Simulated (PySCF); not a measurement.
HO$_{3}$S, charge -1, singlet, at a GFN2-xTB geometry (a state made from the parent by changing its charge); PySCF with DF-MP2/cc-pVDZ.

A correct input:

Input for PySCF:
```python
from pyscf import gto, scf, mp

mol = gto.Mole()
mol.atom = '''
    O    -0.30240808    1.37143060    0.14657109
    S    -0.22640297   -0.02635727   -0.35152326
    O    -0.98667892   -0.96177517    0.49996864
    O     1.51679212   -0.40250268   -0.00512147
    H     1.80080653    0.36449445    0.49302591
'''
mol.basis = 'cc-pvdz'
mol.charge = -1
mol.verbose = 4
mol.build()

mf = scf.RHF(mol)
mf = mf.density_fit(auxbasis='def2-universal-jkfit')
mf.kernel()

pt = mp.MP2(mf, frozen=8)
pt.kernel()
print('E(MP2) = %.10f' % pt.e_tot)
```

It converges to -623.35577 Eh.

Edit:
```diff
-pt = mp.MP2(mf, frozen=8)
+pt = mp.MP2(mf, frozen=[1, 2, 3, 4, 5, 6, 7, 8])
 pt.kernel()
```

**Question.** Predict the outcome of the edited job.

**Answer.** The frozen orbitals were listed from 1, but PySCF counts from 0. The run ends without an error, but with the wrong result: -623.30277 Eh against -623.35577 Eh for the correct input (33.26 kcal/mol). Signs: MP2 correlation energy -0.6508 Eh in place of -0.7038 Eh.

Edit:
```diff
-pt = mp.MP2(mf, frozen=8)
+pt = mp.MP2(mf)
 pt.kernel()
```

**Question.** What does the program do after this edit?

**Answer.** frozen was left out, so core electrons are correlated in a valence basis. The run ends without an error, but with the wrong result: -623.37017 Eh against -623.35577 Eh for the correct input (-9.03 kcal/mol). Signs: MP2 correlation energy -0.7182 Eh in place of -0.7038 Eh.

Edit:
```diff
 pt.kernel()
-print('E(MP2) = %.10f' % pt.e_tot)
+print('E(MP2) = %.10f' % pt.e_corr)
```

**Question.** Predict the outcome of the edited job.

**Answer.** pt.e_corr was printed as the total energy. The run ends without an error and prints the correlation energy, -0.70379 Eh, under the name of the total, which is -623.35577 Eh.

Edit:
```diff
-pt = mp.MP2(mf, frozen=8)
-pt.kernel()
+pt = mp.MP2(mf)
+pt.kernel(8)
 print('E(MP2) = %.10f' % pt.e_tot)
```

**Question.** Predict the outcome of the edited job.

**Answer.** The core count was passed to kernel() in place of the constructor. The run ends without an error, but with the wrong result: -623.37017 Eh against -623.35577 Eh for the correct input (-9.03 kcal/mol). Signs: MP2 correlation energy -0.7182 Eh in place of -0.7038 Eh.
